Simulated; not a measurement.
Results of a calculation; reference values are marked as such.
Radius at which the density falls to 0.001 e/bohr^3 (bohr) across the periodic table, ions of charge +3 in their NIST ground configurations, period by period with the f blocks last; some elements are not shown. Level of theory: Dirac Kohn-Sham, BLYP, spin-unpolarised, spherical densities, finite nucleus; open shells are shared between the two j in proportion to 2j + 1; Fermi nuclear charge, rms radius of each element as measured or else 0.836 A^(1/3) + 0.57 fm (a radial shooting solver on a logarithmic mesh with Libxc functionals).

B 1.23  C 2.47  N 2.42  O 2.34  F 2.26  Ne 2.19
Mg 2.05  Al 1.98  Si 3.03  P 3.08  S 3.11  Cl 3.06  Ar 2.99
K 2.90  Ca 2.82  Sc 2.74  Ti 2.79  V 2.81  Cr 2.81  Mn 2.79  Fe 2.76  Co 2.73  Ni 2.69  Cu 2.66  Zn 2.63  Ga 2.59  Ge 3.05  As 3.15  Se 3.28  Br 3.30  Kr 3.27
Rb 3.22  Sr 3.17  Zr 3.26  Nb 3.32  Mo 3.31  Tc 3.29  Ru 3.24  Rh 3.20  Pd 3.15  Ag 3.09  Cd 3.04  In 2.99  Sn 3.33  Sb 3.45  Te 3.62  I 3.66  Xe 3.65
Cs 3.62  Ba 3.57  Lu 3.07  Hf 3.30  Ta 3.41  W 3.45  Re 3.45  Os 3.42  Ir 3.39  Pt 3.35  Au 3.31  Hg 3.27  Tl 3.22  Pb 3.40  Bi 3.47  Po 3.69  At 3.78  Rn 3.80
Fr 3.78  Ra 3.75  Lr 3.25  Rf 3.81  Db 3.62  Sg 3.67  Bh 3.68  Hs 3.80
La 3.52  Ce 3.48  Pr 3.44  Nd 3.40  Pm 3.36  Sm 3.33  Eu 3.30  Gd 3.26  Tb 3.23  Dy 3.20  Ho 3.18  Er 3.15  Tm 3.12  Yb 3.10
Ac 3.71  Th 3.70  Pa 3.67  U 3.63  Np 3.59  Pu 3.55  Am 3.51  Cm 3.48  Bk 3.44  Cf 3.41  Es 3.37  Fm 3.34  Md 3.31  No 3.28

Time and hardware: 102 timed runs behind this needed 0.03 to 3.4 s of wall time each (median 0.15 s), on one thread (processor not recorded).
